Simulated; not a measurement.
Valence configurations of neutral darmstadtium (all share [Rn]). Calculated with a radial shooting solver on a logarithmic mesh with Libxc functionals: Dirac Kohn-Sham, PBEsol, spin-unpolarised, spherical densities, finite nucleus; open shells fill j = l - 1/2 first; Fermi nuclear charge, rms radius 6.05 fm (estimated from 0.836 A^(1/3) + 0.57 fm). Energies are relative to 5f14 6d9 7s1; eigenvalues in eV.

valence	E (eV)	e(5f5/2)	e(5f7/2)	e(6d3/2)	e(6d5/2)	e(7p1/2)
5f14 6d9 7s1	0.000	-57.696	-52.337	-7.247	-4.842	-
5f14 6d8 7s1 7p1	3.014	-60.335	-54.973	-9.237	-6.687	-3.207
5f14 6d9 7p1	5.838	-58.951	-53.591	-8.372	-5.916	-2.969
5f13.5 6d9.5 7s1	24.401	-60.744	-55.314	-7.734	-5.204	-
5f13.5 6d9 7s1 7p0.5	25.985	-62.101	-56.670	-8.776	-6.173	-2.763
5f13.5 6d10 7p0.5	28.775	-60.728	-55.298	-7.902	-5.393	-2.520
5f13 6d10 7s1	50.112	-63.805	-58.304	-8.222	-5.568	-
5f13 6d9 7s1 7p1	53.923	-66.604	-61.101	-10.363	-7.562	-3.241
5f13 6d10 7p1	56.122	-65.097	-59.596	-9.398	-6.695	-2.972
5f12 6d9 7s1 7p2	115.83	-75.849	-70.201	-13.668	-10.473	-4.189

A standard periodic table (an extrapolation for this element) lists [Rn] 5f14 6d9 7s1 as the ground configuration; this level of theory agrees among the configurations tried. The energies are those of spherical spin-averaged densities, not of single terms.

Time and hardware: 10 timed runs behind this took 0.2 to 0.22 s of wall time each (median 0.21 s), on one thread (processor not recorded).
